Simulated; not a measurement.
Reactions of `O[SiH](F)[AlH2]`.

Isolated molecules relaxed with PBE0-D4/def2-TZVP; ΔE leaves out vibrations. CBS: MP2 limit from def2 TZ/QZ plus the TZ coupled-cluster correction, frozen cores. This one scheme is used for every species. DFT in def2-TZVPP. def2 core potentials past Kr. For Li, Sn outer-core shells are correlated without core-valence functions, which leaves a few kJ/mol of doubt a bond. Each species was taken in one conformer, which may not be the lowest. Close contacts that the SMILES don't draw, and that count in the energies: Al···F 2.08 Å in `C=C(F)[SiH2][O][AlH2]`; S···Al 2.53 Å in `F[SiH]([AlH2])S`; Cl···Al 2.57 Å in `O[Si](F)([AlH2])CCl`.

```csv
reaction,CCSD(T)/CBS(def2) (kJ/mol)
`O[SiH](F)[AlH2]` + `C=C(F)[SiH2]O` → `C=C(F)[SiH2][O][AlH2]` + `O[SiH2]F`,?
`O[SiH](F)[AlH2]` + `NBS` → `O[SiH](F)NBS` + `[AlH3]`,-84
`O[SiH](F)[AlH2]` + ethane → `[AlH3]` + `CC[SiH](O)F`,?
`O[SiH](F)[AlH2]` + `[Li][SH]` → `F[SiH]([AlH2])S` + `[Li][OH]`,58
`O[SiH](F)[AlH2]` + `FCCCl` → `O[SiH]([AlH2])CF` + `FCCl`,235
`O[SiH](F)[AlH2]` + `FC1N[SiH2]1` → `F[C@H]1N[Si@@H]1[AlH2]` + `O[SiH2]F`,?
`O[SiH](F)[AlH2]` + `O[SiH2][SiH2]CCl` → `O[Si](F)([AlH2])CCl` + `O[SiH2][SiH3]`,-34
`O[SiH](F)[AlH2]` + `BO` → `BO[SiH](O)F` + `[AlH3]`,-124
`O[SiH](F)[AlH2]` + `C=C[SiH2]O` → `O[SiH2]/C=C\[SiH](O)F` + `[AlH3]`,-30
`O[SiH](F)[AlH2]` + `[SH][SnH3]` → `[AlH2][S][SnH3]` + `O[SiH2]F`,-150
```

(1) Fill in the missing values. (Estimate.)

Largest T1 diagnostic: 0.015, for `F[C@H]1N[Si@@H]1[AlH2]`.

Results:

(1) The calculation gave: `O[SiH](F)[AlH2]` + `C=C(F)[SiH2]O` → `C=C(F)[SiH2][O][AlH2]` + `O[SiH2]F`: -204.3 kJ/mol; `O[SiH](F)[AlH2]` + ethane → `[AlH3]` + `CC[SiH](O)F`: -13.9 kJ/mol; `O[SiH](F)[AlH2]` + `FC1N[SiH2]1` → `F[C@H]1N[Si@@H]1[AlH2]` + `O[SiH2]F`: -27.6 kJ/mol.

Wall-clock times of runs on species here (3 to 14 atoms): PBE0-D4/def2-TZVPP single point (26 runs), 0.35 to 6 s each on 2 to 4 threads, plus one NVIDIA H100 GPU for one of the runs; PBE0-D4/def2-TZVP vibrational analysis (21 runs), 5.5 s to 4.8 min each on 2 to 4 threads. They ran on various AMD EPYC and Arm Neoverse processors (where recorded). Some hosts and some GPUs were shared, and the program was a development build.
